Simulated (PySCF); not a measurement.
## One molecule, many functionals

Species: CH9NOSi2.
Bonds: C1–N2, N2–Si3, N2–Si4, Si4–O5. Hydrogens: H6, H7, H8 on C1; H9, H10, H11 on Si3; H12, H13 on Si4; H14 on O5.

Linear-response calculations in the def2-SVPD basis (PySCF; singlets by full response, triplets Tamm–Dancoff, core orbitals frozen in the response; HF means time-dependent Hartree–Fock). 'Strongest' is the level of largest summed f among the singlets computed (10 roots, of which the last may lack a degenerate partner); it can jump between rows when another state enters that window. S1 is the lowest singlet of each run and needn't be the same state throughout; f(S1) is that of one state. One conformer (not necessarily the lowest) at the PBE0-D3(BJ)/def2-SVP geometry, without solvent, vibrations or thermal averaging.

```json
{"functional": "LDA", "kind": "LDA", "S1 (eV)": "5.19", "f(S1)": "0.013", "strongest (eV)": "5.68", "T1 (eV)": "4.98", "HOMO (eV)": "-6.00", "gap (eV)": "5.07", "ionisation energy, ΔSCF (eV)": "8.98"}
{"functional": "PBE", "kind": "GGA", "S1 (eV)": "5.29", "f(S1)": "0.018", "strongest (eV)": "5.73", "T1 (eV)": "5.07", "HOMO (eV)": "-5.90", "gap (eV)": "5.19", "ionisation energy, ΔSCF (eV)": "8.84"}
{"functional": "B3LYP", "kind": "global hybrid, 20% exact exchange", "S1 (eV)": "5.87", "f(S1)": "0.014", "strongest (eV)": "7.34", "T1 (eV)": "5.64", "HOMO (eV)": "-6.98", "gap (eV)": "6.79", "ionisation energy, ΔSCF (eV)": "9.07"}
{"functional": "PBE0", "kind": "global hybrid, 25% exact exchange", "S1 (eV)": "6.06", "f(S1)": "0.010", "strongest (eV)": "6.59", "T1 (eV)": "5.78", "HOMO (eV)": "-7.21", "gap (eV)": "7.28", "ionisation energy, ΔSCF (eV)": "9.05"}
{"functional": "BHandHLYP", "kind": "global hybrid, 50% exact exchange", "S1 (eV)": "6.67", "f(S1)": "0.007", "strongest (eV)": "7.26", "T1 (eV)": "6.38", "HOMO (eV)": "-8.45", "gap (eV)": "9.13", "ionisation energy, ΔSCF (eV)": "9.04"}
{"functional": "CAM-B3LYP", "kind": "range-separated hybrid", "S1 (eV)": "6.33", "f(S1)": "0.009", "strongest (eV)": "6.96", "T1 (eV)": "6.07", "HOMO (eV)": "-8.56", "gap (eV)": "9.38", "ionisation energy, ΔSCF (eV)": "9.18"}
{"functional": "wB97X-D", "kind": "range-separated hybrid", "S1 (eV)": "6.45", "f(S1)": "0.005", "strongest (eV)": "7.17", "T1 (eV)": "6.22", "HOMO (eV)": "-9.07", "gap (eV)": "10.83", "ionisation energy, ΔSCF (eV)": "9.16"}
{"functional": "LC-wPBE", "kind": "range-separated hybrid", "S1 (eV)": "6.92", "f(S1)": "0.005", "strongest (eV)": "7.68", "T1 (eV)": "6.56", "HOMO (eV)": "-9.92", "gap (eV)": "11.84", "ionisation energy, ΔSCF (eV)": "9.32"}
{"functional": "HF", "kind": "Hartree–Fock", "S1 (eV)": "7.81", "f(S1)": "0.002", "strongest (eV)": "9.48", "T1 (eV)": "7.36", "HOMO (eV)": "-10.46", "gap (eV)": "12.73", "ionisation energy, ΔSCF (eV)": "not settled"}
```

S1 runs from 5.19 eV (LDA) to 7.81 eV (HF), a spread of 2.63 eV, while the orbital gap spreads over 7.7 eV. Along PBE (0%), B3LYP (20%), PBE0 (25%), BHandHLYP (50%), HF (100%) S1 rises with the share of exact exchange. −ε(HOMO) comes closest to its own ΔSCF ionisation energy with wB97X-D (-0.09 eV) and misses most with LDA (-2.98 eV). 'Not settled' means that the ion's SCF failed to converge or may have ended in another state than the lowest.

Without π bonds the low states are Rydberg-like; a valence basis with one diffuse set may place them up to an eV too high.

Time and hardware: 9 timed runs behind this (inputs of 14 atoms) took 12 to 55 s of wall time each (median 37 s), on one thread of Arm Neoverse V2 or Intel Xeon Platinum 8488C. Of these: TDDFT HF/def2-SVPD, 12 s; TDDFT PBE0/def2-SVPD, 36 s; TDDFT BHandHLYP/def2-SVPD, 36 s; TDDFT B3LYP/def2-SVPD, 37 s; TDDFT CAM-B3LYP/def2-SVPD, 45 s; TDDFT LC-wPBE/def2-SVPD, 55 s. Each time covers all that its run computed. The hosts were shared with other jobs, which can slow a run.
